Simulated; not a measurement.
The gradient vanishes at this geometry of FH3Si3 (point group C1).

```xyz
7

F      2.6382    -0.5615    -0.3067
Si     0.0213     0.9535    -1.6981
Si    -1.3066     0.0244    -0.1693
Si     1.2510     0.1823    -0.0167
H     -2.5943    -0.5992    -0.5833
H     -1.1899    -0.1869     1.3052
H      1.1803     0.1873     1.4691
```
Charge 0, spin multiplicity 1.

### Question
Is this stationary point a minimum or a saddle point for PBE0/def2-TZVP, restricted? Give the evidence from the Hessian.

### Answer
Minimum. Vibrational wavenumbers (cm⁻¹): 93, 207, 266, 357, 407, 461, 503, 517, 566, 856, 887, 961 (the lowest ones). Another start of this set ends 1.83 kcal/mol lower at this level (F[SiH]1[SiH]=[SiH]1; Cs).
